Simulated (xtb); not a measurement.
Someone meant to run GFN2-xTB (xtb) on Br4Ti, singlet, geometry from GFN2-xTB (such geometries of metal compounds can be far from the true shape), atoms displaced at random by about 0.06 Å a coordinate.

Here is a job for xtb.
```
$ xtb mol.xyz --gfn 2 --chrg 0 --uhf 0 --opt --iterations 3 --json

# file mol.xyz
5

Ti     0.02901309    -0.06660178     0.00024518
Br     1.86789119    -0.59728568    -1.29416295
Br     0.69077598     0.31402181     2.25963007
Br    -1.06272135     2.04749467    -0.73084351
Br    -1.55618509    -1.73732591    -0.06025900
```

What the program printed (banner, timings and long lists left out):

```
          :  Broyden damping             0.4000000          :
          :  net charge                          0          :
          :  unpaired electrons                  0          :
          ...................................................

 iter      E             dE          RMSdq      gap      omega  full diag
   1    -18.1881395 -0.181881E+02  0.560E+00    1.67       0.0  T
   2    -18.1988203 -0.106808E-01  0.602E+00    2.48       1.0  T
   3    -18.2241576 -0.253372E-01  0.402E+00    2.06       1.0  T

   *** convergence criteria cannot be satisfied within 3 iterations ***

         #    Occupation            Energy/Eh            Energy/eV
      -------------------------------------------------------------
         1        2.0000           -0.9087257             -24.7277
       ...           ...                  ...                  ...
        10        2.0000           -0.4659115             -12.6781
        11        2.0000           -0.4637262             -12.6186
        12        2.0000           -0.4593778             -12.5003
        13        2.0000           -0.4572949             -12.4436
        14        2.0000           -0.4539318             -12.3521
        15        2.0000           -0.4472082             -12.1692
ERROR STOP

Error termination. Backtrace:
        16        2.0000           -0.4468513             -12.1594 (HOMO)
        17                         -0.3711424             -10.0993 (LUMO)
        18                         -0.3707053             -10.0874
        19                         -0.3561936              -9.6925
        20                         -0.3524793              -9.5915
        21                         -0.3504844              -9.5372
       ...                                ...                  ...
        45                          1.7841736              48.5498
      -------------------------------------------------------------
                  HL-Gap            0.0757089 Eh            2.0601 eV
             Fermi-level           -0.4089969 Eh          -11.1294 eV

########################################################################
[ERROR] Program stopped due to fatal error
-3- Single point calculation terminated
-2- xtb_calculator_singlepoint: Electronic structure method terminated
-1- scf: Self consistent charge iterator did not converge
########################################################################

abnormal termination of xtb
```

Q: Diagnose this run.

A: --iterations 3 is too few SCF cycles. The run doesn't converge: `-1- scf: Self consistent charge iterator did not converge`. Mend: leave the default.
```diff
-$ xtb mol.xyz --gfn 2 --chrg 0 --uhf 0 --opt --iterations 3 --json
+$ xtb mol.xyz --gfn 2 --chrg 0 --uhf 0 --opt --json
```
The mended run converges to -18.19420 Eh.
